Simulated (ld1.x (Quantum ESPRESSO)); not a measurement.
Configuration tests for Er (Z = 68) (PAW)

erbium (Er), PAW, made with ld1.x (Quantum ESPRESSO) 7.5 (BLYP, fully relativistic). Core [Kr] 4d10, reference 4f12 5s2 5p6 5d0 6s1.75 6p0 (charge +0.25). Waves: 5s (bound): rcut 1.60, rcutus 1.95 bohr; 6s (bound): rcut 1.60, rcutus 1.95 bohr; 5p (bound): rcut 2.00, rcutus 2.40 bohr; 6p (bound, empty): rcut 2.00, rcutus 2.40 bohr; 5d (bound, empty): rcut 1.95, rcutus 2.45 bohr; 5d channel at 0.65 Ry: rcut 1.95, rcutus 2.45 bohr; 4f (bound): rcut 1.20, rcutus 1.30 bohr; 4f channel at 1.4 Ry: rcut 1.20, rcutus 1.30 bohr. Local part: all-electron potential smoothed inside 2.45 bohr (lloc = -1). Core correction: Bessel-smoothed model core inside 1.10 bohr. Augmentation charge: BG, radius 1.25 bohr.

Open shells are filled in proportion to 2j + 1 (rel_dist='average').

Energies are relative to the spin-unpolarised reference configuration 4f12 5s2 5p6 5d0 6s1.75 6p0; without spin polarisation the order of configurations can differ from experiment. Not all tests gave a result: test run stopped at test 4 of 7 (negative rho).

| valence configuration | charge | ΔE all-electron (eV) | error AE − PS (meV) |
| --- | --- | --- | --- |
| 4f12 5s2 5p6 5d0 6s2 6p0 | 0 | -1.088 | -0.3 |
| 4f12 5s2 5p6 5d0 6s1 6p0 | +1 | 5.263 | -5.0 |
| 4f12 5s2 5p6 5d0 6s0 6p0 | +2 | 17.365 | -48 |

Levels in the configuration 4f12 5s2 5p6 5d0 6s0 6p0:

| level | all-electron (eV) | pseudo (eV) |
| --- | --- | --- |
| 4f j=5/2 | -17.910 | -17.434 |
| 4f j=7/2 | -16.824 | -16.356 |
| 5s j=1/2 | -66.084 | -66.218 |
| 5p j=1/2 | -44.471 | -44.199 |
| 5p j=3/2 | -39.069 | -38.894 |

The ghost test of this file was not conclusive.

Timing: the calculation behind this took 4.2 s on one thread (processor not recorded).
